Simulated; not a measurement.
The numbers below are computed, except where a source is named.
Question: These are the eigenvalues of the occupied orbitals of an atom or ion with whole-number occupations (eV). Level of theory: Dirac Kohn-Sham, LDA (Slater exchange, Perdew-Wang correlation), spin-unpolarised, spherical densities, finite nucleus; Fermi nuclear charge, rms radius of each element as measured or else 0.836 A^(1/3) + 0.57 fm (a radial shooting solver on a logarithmic mesh with Libxc functionals).

| orbital | eigenvalue |
|---|---|
| 1s1/2 | -205759.6 |
| 2s1/2 | -42383.95 |
| 2p1/2 | -41453.23 |
| 2p3/2 | -28819.33 |
| 3s1/2 | -11441.48 |
| 3p1/2 | -10953.87 |
| 3p3/2 | -7885.075 |
| 3d3/2 | -7087.966 |
| 3d5/2 | -6582.229 |
| 4s1/2 | -3324.567 |
| 4p1/2 | -3078.569 |
| 4p3/2 | -2196.212 |
| 4d3/2 | -1806.320 |
| 4d5/2 | -1668.237 |
| 4f5/2 | -1157.251 |
| 4f7/2 | -1116.248 |
| 5s1/2 | -899.4477 |
| 5p1/2 | -786.6243 |
| 5p3/2 | -527.8377 |
| 5d3/2 | -361.7871 |
| 5d5/2 | -325.9036 |
| 6s1/2 | -188.0715 |
| 6p1/2 | -145.4029 |
| 5f5/2 | -128.1545 |
| 5f7/2 | -120.1851 |
| 6p3/2 | -87.0045 |
| 6d3/2 | -36.0159 |
| 6d5/2 | -30.6336 |
| 7s1/2 | -27.1227 |
| 7p1/2 | -16.3048 |
| 7p3/2 | -8.7019 |
| 7d3/2 | -1.2331 |

Which element is it, and in what charge state? The configuration may be excited. Open shells, if any, fill j = l - 1/2 first.

Answer: Z = 115, moscovium, charge 0: Mc in [Rn] 5f14 6d8 7s2 7p3 7d2. The list shows which subshells hold electrons but not how many an open one holds; the 1s level, -7561.5 hartree, gives Z - s = 123.0 by -(Z - s)^2/2, which with screening and relativity narrows Z to a few neighbours, and the depths of the outer levels then fix element, charge and occupations together.

The calculation behind this took 0.3 s on one thread of Arm Neoverse N1. The host was shared with other jobs.
